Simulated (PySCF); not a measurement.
**Rn⁺: excitation energy**

Rn⁺ [Xe] 4f14 5d10 6s2 6p5 (2P) → Rn⁺ [Xe] 4f14 5d10 6s2 6p4 6d1 (high-spin determinant), as a difference of total energies. Computed with PySCF 2.14 in x2c-TZVPPall with one added diffuse shell each of s, p, d, f type (12s8p7d4f, 99 functions), with scalar relativity by spin-free X2C-1e. Correlated levels: valence: [Xe] 4f14 5d10 frozen. The calculations carry no spin-orbit coupling.

| method | excitation energy (eV) |
| --- | --- |
| UHF | 10.907 |
| MP2 (valence) | 11.350 |
| SCS-MP2 (valence) | 11.442 |
| CCSD (valence) | 11.303 |
| CCSD(T) (valence) | 11.285 |

How much does correlation contribute at CCSD(T) (valence)?

11.285 − (10.907) = 0.378 eV, measured against UHF.

Spin-orbit coupling is strong in these open shells (close to jj coupling). The scalar numbers leave it out and a first-order estimate fails, so it can dominate the gap to the real levels.

The promoted electron is Rydberg-like, and one or two diffuse shells describe it only roughly, which tends to raise the upper state.

One determinant can mix LS terms or lose the atom's symmetry, so its energy needn't be that of a pure term.
